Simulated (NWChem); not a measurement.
System: C2H10Ga2O2; SMILES of its parts C[O][GaH2].C[O][GaH2]

Input file for NWChem:

```
start job
memory heap 200 mb stack 900 mb global 1100 mb
geometry units angstroms noautoz
  Ga     0.000817    -1.508892    -0.044924
  Ga    -0.000817     1.508892    -0.044924
  O      1.232262     0.000679     0.008303
  C      2.628619     0.001471     0.141886
  H      2.965493    -0.888126     0.700245
  H      3.128516     0.003074    -0.842705
  H      2.964295     0.889954     0.702731
  H      0.001283    -2.258842     1.336050
  H      0.001174    -2.171817    -1.468321
  O     -1.232262    -0.000679     0.008303
  C     -2.628619    -0.001471     0.141886
  H     -2.965493     0.888126     0.700245
  H     -3.128516    -0.003074    -0.842705
  H     -2.964295    -0.889954     0.702731
  H     -0.001283     2.258842     1.336050
  H     -0.001174     2.171817    -1.468321
end
basis spherical
  Ga library 6-31g*
  O library 6-31g*
  C library 6-31g*
  H library 6-31g*
end
dft
  xc hcth407
  iterations 150
  mulliken
end
task dft energy
```

Output (shortened):

```
             Northwest Computational Chemistry Package (NWChem) 7.3.0
             --------------------------------------------------------

 C2V symmetry detected

                             Geometry "geometry" -> ""
                             -------------------------

 Output coordinates in angstroms (scale by  1.889725989 to convert to a.u.)

  No.       Tag          Charge          X              Y              Z
 ---- ---------------- ---------- -------------- -------------- --------------
    1 Ga                  31.0000     0.00000000    -1.50889222    -0.04398592
    2 Ga                  31.0000     0.00000000     1.50889222    -0.04398592
    3 O                    8.0000     1.23226219     0.00000000     0.00924108
    4 C                    6.0000     2.62861941     0.00000000     0.14282408
    5 H                    1.0000     2.96489409    -0.88904019     0.70242608
    6 H                    1.0000     3.12851714     0.00000000    -0.84176692
    7 H                    1.0000     2.96489409     0.88904019     0.70242608
    8 H                    1.0000     0.00000000    -2.25884236     1.33698808
    9 H                    1.0000     0.00000000    -2.17181731    -1.46738292
   10 O                    8.0000    -1.23226219     0.00000000     0.00924108
   11 C                    6.0000    -2.62861941     0.00000000     0.14282408
   12 H                    1.0000    -2.96489409     0.88904019     0.70242608
   13 H                    1.0000    -3.12851714     0.00000000    -0.84176692
   14 H                    1.0000    -2.96489409    -0.88904019     0.70242608
   15 H                    1.0000     0.00000000     2.25884236     1.33698808
   16 H                    1.0000     0.00000000     2.17181731    -1.46738292

 Effective nuclear repulsion energy (a.u.)     812.5190338947

      Symmetry information
      --------------------

 Group name             C2v
 Group number             16
 Group order               4
 No. of unique centers     7

                                 NWChem DFT Module
                                 -----------------

 Summary of "ao basis" -> "ao basis" (spherical)
 ------------------------------------------------------------------------------
       Tag                 Description            Shells   Functions and Types
 ---------------- ------------------------------  ------  ---------------------
 Ga                          6-31g*                 12       32   5s4p3d
 O                           6-31g*                  6       14   3s2p1d
 C                           6-31g*                  6       14   3s2p1d
 H                           6-31g*                  2        2   2s

      Symmetry analysis of basis
      --------------------------

        a1         50
        a2         20
        b1         34
        b2         36

            General Information
            -------------------
          SCF calculation type: DFT
          Wavefunction type:  closed shell.
          No. of atoms     :    16
          No. of electrons :   100
           Alpha electrons :    50
            Beta electrons :    50
          Charge           :     0
          Spin multiplicity:     1
          Use of symmetry is: on ; symmetry adaption is: on
          Maximum number of iterations: 150
          AO basis - number of functions:   140
                     number of shells:    68
          Convergence on energy requested:  1.00D-06
          Convergence on density requested:  1.00D-05
          Convergence on gradient requested:  5.00D-04

              XC Information
              --------------
                      HCTH407 Method XC Functional
                      HCTH407  Exchange Functional  1.000
                   HCTH407  Correlation Functional  1.000

             Grid Information
             ----------------
          Grid used for XC integration:  medium
          Radial quadrature: Mura-Knowles
          Angular quadrature: Lebedev.
          Tag              B.-S. Rad. Rad. Pts. Rad. Cut. Ang. Pts.
          ---              ---------- --------- --------- ---------
          Ga                  1.30      112          12.0       590
          O                   0.60       49          11.0       434
          C                   0.70       49          13.0       434
          H                   0.35       45          13.0       434
          Grid pruning is: on
          Number of quadrature shells:   390
          Spatial weights used:  Erf1

      Superposition of Atomic Density Guess
      -------------------------------------

 Sum of atomic energies:       -4075.70233478

      Non-variational initial energy
      ------------------------------

 Total energy =   -4078.226478
 1-e energy   =   -7300.957785
 2-e energy   =    2410.212273
 HOMO         =      -0.328045
 LUMO         =       0.015851

      Symmetry analysis of molecular orbitals - initial
      -------------------------------------------------

  Numbering of irreducible representations:

     1 a1          2 a2          3 b1          4 b2

  Orbital symmetries:

     1 a1          2 b2          3 a1          4 b2          5 a1
     6 b2          7 b2          8 a1          9 a2         10 b1
    11 a1         12 b1         13 b1         14 a1         15 a1
    16 b2         17 a1         18 b2         19 a1         20 b2
    21 a2         22 b1         23 a1         24 b1         25 a1
    26 b1         27 b2         28 a1         29 a2         30 b2
    31 a1         32 b1         33 a2         34 b2         35 a1
    36 b1         37 b2         38 a1         39 a2         40 a1
    41 b1         42 b1         43 a1         44 b2         45 a1
    46 a2         47 b2         48 b1         49 b2         50 a1
    51 b1         52 a1         53 a2         54 b2         55 a1
    56 a1         57 a1         58 b2         59 b2         60 a1

     ---------------------------------------------
      Total Density - Mulliken Population Analysis
     ---------------------------------------------

    Atom       Charge   Shell Charges
 -----------   ------   -------------------------------------------------------
    1 Ga  31    30.35   2.00  2.00  6.00  2.00  5.99  1.05  0.99  0.07  0.15  6.85  2.97  0.28
    2 Ga  31    30.35   2.00  2.00  6.00  2.00  5.99  1.05  0.99  0.07  0.15  6.85  2.97  0.28
    3 O    8     8.94   2.00  0.91  3.09  0.91  2.01  0.02
    4 C    6     6.20   2.00  0.69  1.83  0.63  0.99  0.06
    5 H    1     0.80   0.48  0.32
    6 H    1     0.81   0.48  0.33
    7 H    1     0.80   0.48  0.32
    8 H    1     1.05   0.46  0.59
    9 H    1     1.05   0.46  0.59
   10 O    8     8.94   2.00  0.91  3.09  0.91  2.01  0.02
   11 C    6     6.20   2.00  0.69  1.83  0.63  0.99  0.06
   12 H    1     0.80   0.48  0.32
   13 H    1     0.81   0.48  0.33
   14 H    1     0.80   0.48  0.32
   15 H    1     1.05   0.46  0.59
   16 H    1     1.05   0.46  0.59

   convergence    iter        energy       DeltaE   RMS-Dens  Diis-err
 ---------------- ----- ----------------- --------- --------- ---------
 d= 0,ls=0.0,diis     1  -4083.7910885677 -4.90D+03  1.17D-02  9.73D-01
 d= 0,ls=0.0,diis     2  -4083.6635922378  1.27D-01  7.32D-03  2.43D+00
 d= 0,ls=0.0,diis     3  -4083.8871781657 -2.24D-01  2.00D-03  1.16D-01
 d= 0,ls=0.0,diis     4  -4083.8964972443 -9.32D-03  6.52D-04  2.04D-02
 d= 0,ls=0.0,diis     5  -4083.8987266491 -2.23D-03  1.00D-04  1.18D-04
  Resetting Diis
 d= 0,ls=0.0,diis     6  -4083.8987445637 -1.79D-05  1.41D-05  2.08D-06
 d= 0,ls=0.0,diis     7  -4083.8987448990 -3.35D-07  4.88D-06  3.09D-07

         Total DFT energy =    -4083.898744899044
      One electron energy =    -7307.683844739903
           Coulomb energy =     2595.437483193444
    Exchange-Corr. energy =     -184.171417247239
 Nuclear repulsion energy =      812.519033894653

 Numeric. integr. density =      100.000036503710

                  Occupations of the irreducible representations
                  ----------------------------------------------

                     irrep           alpha         beta
                     --------     --------     --------
                     a1               19.0         19.0
                     a2                6.0          6.0
                     b1               11.0         11.0
                     b2               14.0         14.0

                       DFT Final Molecular Orbital Analysis
                       ------------------------------------

 Vector   48  Occ=2.000000D+00  E=-2.626464D-01  Symmetry=b2
              MO Center= -1.0D-15,  2.2D-13, -1.6D-01, r^2= 6.7D+00
   Bfn.  Coefficient  Atom+Function         Bfn.  Coefficient  Atom+Function
  ----- ------------  ---------------      ----- ------------  ---------------
    13      0.319114   1 Ga pz               45     -0.319114   2 Ga pz
   101     -0.184173   9 H  s               139      0.184173  16 H  s
    99      0.168657   8 H  s               137     -0.168657  15 H  s
   102     -0.152507   9 H  s               140      0.152507  16 H  s
   100      0.139699   8 H  s               138     -0.139699  15 H  s

 Vector   49  Occ=2.000000D+00  E=-2.435227D-01  Symmetry=b1
              MO Center= -9.2D-14,  4.8D-15, -4.0D-02, r^2= 4.1D+00
   Bfn.  Coefficient  Atom+Function         Bfn.  Coefficient  Atom+Function
  ----- ------------  ---------------      ----- ------------  ---------------
    69      0.418440   3 O  pz              107     -0.418440  10 O  pz
    73      0.318955   3 O  pz              111     -0.318955  10 O  pz
    96      0.157349   6 H  s               134     -0.157349  13 H  s
    83     -0.128666   4 C  pz              121      0.128666  11 C  pz
    95      0.125127   6 H  s               133     -0.125127  13 H  s

 Vector   50  Occ=2.000000D+00  E=-2.268774D-01  Symmetry=a1
              MO Center=  9.9D-14, -1.9D-13, -6.6D-02, r^2= 5.5D+00
   Bfn.  Coefficient  Atom+Function         Bfn.  Coefficient  Atom+Function
  ----- ------------  ---------------      ----- ------------  ---------------
    69      0.311190   3 O  pz              107      0.311190  10 O  pz
    73      0.242271   3 O  pz              111      0.242271  10 O  pz
   102      0.175794   9 H  s               140      0.175794  16 H  s
   100     -0.172439   8 H  s               138     -0.172439  15 H  s
    13     -0.141610   1 Ga pz               45     -0.141610   2 Ga pz

 Vector   51  Occ=0.000000D+00  E=-4.288990D-02  Symmetry=b1
              MO Center= -2.3D-14,  1.7D-13, -3.6D-02, r^2= 8.1D+00
   Bfn.  Coefficient  Atom+Function         Bfn.  Coefficient  Atom+Function
  ----- ------------  ---------------      ----- ------------  ---------------
    15      0.442958   1 Ga px               47      0.442958   2 Ga px
    11      0.351425   1 Ga px               43      0.351425   2 Ga px
    84     -0.352749   4 C  s               122      0.352749  11 C  s
    70     -0.282158   3 O  s               108      0.282158  10 O  s
     7     -0.117691   1 Ga px               39     -0.117691   2 Ga px

 Vector   52  Occ=0.000000D+00  E=-2.498386D-03  Symmetry=a2
              MO Center=  1.2D-14, -1.2D-13, -1.5D-02, r^2= 9.7D+00
   Bfn.  Coefficient  Atom+Function         Bfn.  Coefficient  Atom+Function
  ----- ------------  ---------------      ----- ------------  ---------------
    15      0.762638   1 Ga px               47     -0.762638   2 Ga px
    11      0.281365   1 Ga px               43     -0.281365   2 Ga px
    86      0.184626   4 C  py              124     -0.184626  11 C  py
    68      0.154665   3 O  py              106     -0.154665  10 O  py
    72      0.149416   3 O  py              110     -0.149416  10 O  py

 Vector   53  Occ=0.000000D+00  E= 2.610041D-03  Symmetry=a1
              MO Center=  1.4D-14,  2.5D-14, -4.7D-02, r^2= 8.0D+00
   Bfn.  Coefficient  Atom+Function         Bfn.  Coefficient  Atom+Function
  ----- ------------  ---------------      ----- ------------  ---------------
    70      0.595064   3 O  s               108      0.595064  10 O  s
    16     -0.488208   1 Ga py               48      0.488208   2 Ga py
    10      0.451076   1 Ga s                42      0.451076   2 Ga s
    85      0.219268   4 C  px              123     -0.219268  11 C  px
    84     -0.173341   4 C  s               122     -0.173341  11 C  s

     ---------------------------------------------
      Total Density - Mulliken Population Analysis
     ---------------------------------------------

    Atom       Charge   Shell Charges
 -----------   ------   -------------------------------------------------------
    1 Ga  31    30.78   2.00  2.00  6.00  2.00  6.00  1.16  1.36 -0.03  0.14  6.88  2.86  0.41
    2 Ga  31    30.78   2.00  2.00  6.00  2.00  6.00  1.16  1.36 -0.03  0.14  6.88  2.86  0.41
    3 O    8     8.58   2.00  0.89  2.95  0.94  1.79  0.02
    4 C    6     6.20   2.00  0.69  2.07  0.57  0.82  0.06
    5 H    1     0.84   0.54  0.30
    6 H    1     0.84   0.54  0.30
    7 H    1     0.84   0.54  0.30
    8 H    1     0.96   0.49  0.48
    9 H    1     0.96   0.49  0.47
   10 O    8     8.58   2.00  0.89  2.95  0.94  1.79  0.02
   11 C    6     6.20   2.00  0.69  2.07  0.57  0.82  0.06
   12 H    1     0.84   0.54  0.30
   13 H    1     0.84   0.54  0.30
   14 H    1     0.84   0.54  0.30
   15 H    1     0.96   0.49  0.48
   16 H    1     0.96   0.49  0.47

     -------------------------------------------
      Total Density - Lowdin Population Analysis
     -------------------------------------------

    Atom       Charge   Shell Charges
 -----------   ------   -------------------------------------------------------
    1 Ga  31    31.00   2.00  2.00  6.00  1.98  5.91  0.75  1.31  0.26  0.41  6.69  3.01  0.68
    2 Ga  31    31.00   2.00  2.00  6.00  1.98  5.91  0.75  1.31  0.26  0.41  6.69  3.01  0.68
    3 O    8     8.22   1.99  0.82  2.79  0.61  1.96  0.04
    4 C    6     6.19   1.99  0.55  1.85  0.42  1.25  0.12
    5 H    1     0.86   0.51  0.36
    6 H    1     0.87   0.51  0.37
    7 H    1     0.86   0.51  0.36
    8 H    1     0.99   0.46  0.53
    9 H    1     0.99   0.46  0.53
   10 O    8     8.22   1.99  0.82  2.79  0.61  1.96  0.04
   11 C    6     6.19   1.99  0.55  1.85  0.42  1.25  0.12
   12 H    1     0.86   0.51  0.36
   13 H    1     0.87   0.51  0.37
   14 H    1     0.86   0.51  0.36
   15 H    1     0.99   0.46  0.53
   16 H    1     0.99   0.46  0.53

     Multipole analysis of the density
     ---------------------------------

     L   x y z        total         alpha         beta         nuclear
     -   - - -        -----         -----         ----         -------
     0   0 0 0     -0.000000    -50.000000    -50.000000    100.000000

     1   1 0 0      0.000000      0.000000      0.000000      0.000000
     1   0 1 0      0.000000      0.000000      0.000000      0.000000
     1   0 0 1      0.135700      0.067850      0.067850     -0.000000

     2   2 0 0    -35.778801   -307.054241   -307.054241    578.329680
     2   1 1 0     -0.000000     -0.000000     -0.000000      0.000000
     2   1 0 1     -0.000000     -0.000000     -0.000000     -0.000000
     2   0 2 0    -47.377708   -316.442463   -316.442463    585.507218
     2   0 1 1      0.000000      0.000000      0.000000      0.000000
     2   0 0 2    -47.356156    -44.458741    -44.458741     41.561326
```

Level: HCTH/407/6-31G* (spherical d). Structure relaxed at the PBE0/def2-SVP level. Not confirmed as a minimum by frequencies.
